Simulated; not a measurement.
Basis-set series for C₅H₁₄FGeN (`[CH3][GeH]([F])[NH]C(C)(C)C`). The species carries charge 0 and has multiplicity 1. Geometry: relaxed with PBE0-D4/def2-TZVP. It is one conformer, not always the lowest.

```xyz
22

C     1.884   -1.798    2.223
Ge    0.995   -0.201    1.590
F    -0.360    0.077    2.682
N     0.397   -0.493   -0.097
C    -0.516    0.374   -0.846
C    -1.968    0.107   -0.449
C    -0.171    1.829   -0.566
C    -0.324    0.080   -2.331
H     1.205   -2.649    2.166
H     2.769   -2.006    1.621
H     2.186   -1.665    3.262
H     1.800    1.100    1.687
H     0.204   -1.469   -0.279
H    -2.113    0.295    0.617
H    -2.234   -0.936   -0.649
H    -2.657    0.742   -1.014
H    -0.796    2.486   -1.175
H     0.876    2.035   -0.803
H    -0.349    2.088    0.481
H    -0.995    0.690   -2.941
H     0.706    0.283   -2.630
H    -0.540   -0.970   -2.547
```

| functional | basis | functions | energy (Eh) | HOMO (eV) | LUMO (eV) |
| --- | --- | --- | --- | --- | --- |
| PBE0-D4 | def2-SVP | 200 | -2429.45446 | -6.82 | 1.32 |
| PBE0-D4 | def2-TZVPP | 461 | -2430.12055 | -6.94 | 0.80 |
| ωB97M-V | def2-SVP | 200 | -2429.80874 | -9.17 | 2.99 |
| ωB97M-V | def2-TZVPP | 461 | -2430.49390 | -9.31 | 2.24 |

Give the rows for def2-QZVPP. (Estimate.)

Computed: 
```tsv
functional	basis	functions	energy (Eh)	HOMO (eV)	LUMO (eV)
PBE0-D4	def2-QZVPP	908	-2430.18597	-6.97	0.41
ωB97M-V	def2-QZVPP	908	-2430.55742	-9.33	1.54
```

Positive LUMOs are unbound and depend on the basis. Scalar relativity is left out up to krypton.

Wall times of runs on this molecule (22 atoms): PBE0-D4/def2-TZVPP single point, 2.3 s; PBE0-D4/def2-SVP single point, 2.6 s; wB97M-V/def2-SVP single point, 4.9 s; PBE0-D4/def2-QZVPP single point, 8 s; wB97M-V/def2-QZVPP single point, 13 s; PBE0-D4/def2-TZVP relaxation, 15 s. They ran on one NVIDIA H100 GPU, with 6 threads (processor not recorded). Some GPUs were shared, and the program was a development build.
